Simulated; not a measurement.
`CB(C)[SiH2]F` + `O[SiH3]` → `CB(C)O[SiH3]` + `F[SiH3]` at 400 K and 1 bar (cleavage of the B–Si bond).

Calculated with an electronic-structure code (gas phase, PBE0-D4/def2-TZVP geometries, no zero-point term in ΔE). CCSD(T)/CBS is the MP2 limit (def2-TZVPP, def2-QZVPP) plus CCSD(T) − MP2 in def2-TZVPP, frozen cores. This one scheme is used for every species. One conformer a species, not always the lowest.

```csv
species,CCSD(T)/CBS energy (Eh),H − E (kJ/mol),S (J/(mol·K))
`CB(C)[SiH2]F`,-494.64628,290.8,411.1
`O[SiH3]`,-366.69042,120.0,276.4
`CB(C)O[SiH3]`,-470.67451,320.4,421.6
`F[SiH3]`,-390.72345,88.0,253.9
```

H − E and S are ideal-gas, rigid-rotor, harmonic terms from PBE0-D4/def2-TZVP, for one conformer and one mirror image of each species. 1 Eh = 2625.50 kJ/mol, R = 8.31446 J/(mol·K).

Q: By hand: ΔE, ΔH, ΔS and ΔG.

A: ΔE = (-470.67451) + (-390.72345) − (-494.64628) − (-366.69042) = -0.06126 Eh = -160.8 kJ/mol. Δ(H − E) = 320.4 + 88.0 − 290.8 − 120.0 = -2.4, so ΔH = -163.2 kJ/mol. ΔS = 421.6 + 253.9 − 411.1 − 276.4 = -12.0 J/(mol·K). ΔG = -163.2 − 400 × (-12.0)/1000 = -158.4 kJ/mol.

Q: By hand: the equilibrium constant, and the temperature at which ΔG would vanish if ΔH and ΔS stayed fixed.

A: log₁₀ K = −ΔG/(RT ln 10) = 20.7. ΔG = 0 at ΔH/ΔS = 13600 K, far beyond where these terms or the molecules hold.

The number of gas molecules stays the same, so ΔS is small and ΔH decides. A doubt of 5 kJ/mol in ΔE shifts log₁₀ K by 0.7 here. Other conformers and mirror images would add mixing entropy, several J/(mol·K) or more a flexible species. Modes under 60 cm⁻¹, often nearly free rotors, make the harmonic entropy too high. These are equilibria of isolated gas molecules and say nothing of rates. Largest T1 diagnostic: 0.011 (customary marks: 0.02 for closed shells, 0.045 for open ones).

Wall-clock times of runs on species here (5 to 14 atoms): PBE0-D4/def2-TZVPP single point (4 runs), 0.55 to 6 s each; PBE0-D4/def2-TZVP relaxation (4 runs), 2.8 s to 5 min each; MP2/def2-QZVPP single point (3 runs), 4.3 to 50 s each; PBE0-D4/def2-TZVP vibrational analysis (4 runs), 7.5 s to 5.7 min each. They ran on 2 to 4 threads of Intel Xeon Platinum 8488C (where recorded). Some hosts were shared, and the program was a development build.
